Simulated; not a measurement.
# Relaxing a trial structure of CClInO−

The starting geometry of this gas-phase doublet was optimised with GFN2-xTB.

```xyz
4

C     0.5654    0.9625    0.4814
Cl   -1.6353   -0.8832   -2.3095
In   -1.2712   -0.6814    0.3012
O     1.1765   -0.0949    0.5775
```

Where would you expect an optimisation with PBE-D3(BJ)/def2-SVPD to take it?

It loosens into ClIn + CO, which stay close as a complex (formulas without charges). Distances that change by over a tenth: In3–O4 (2.53 → 3.25 Å). Contacts that open: C1–In3 (2.47 → 2.85 Å).

The energy falls by 0.25 eV over 10 steps:

| step | E − E(last) (eV) |
| --- | --- |
| 1 | 0.250 |
| 2 | 0.066 |
| 3 | 0.006 |
| 4 | 0.002 |
| 5 | 0.000 |
| 6 | 0.000 |
| 7 | 0.000 |
| 8 | 0.000 |
| 9 | 0.000 |
| 10 | 0.000 |

Final geometry (Å):

```xyz
4

C     0.6688    0.9084    0.4606
Cl   -1.7282   -0.8964   -2.3717
In   -1.6005   -0.8037    0.2567
O     1.4953    0.0946    0.7050
```

No frequencies were run, so the end isn't proven a minimum. Open shells are spin-unrestricted. Atoms past krypton carry core potentials, without spin–orbit terms. Run with an electronic-structure code, 35 s on 2 threads of Intel(R) Xeon(R) Platinum 8259CL CPU @ 2.50GHz (Skylake/Cascade Lake) (shared host).
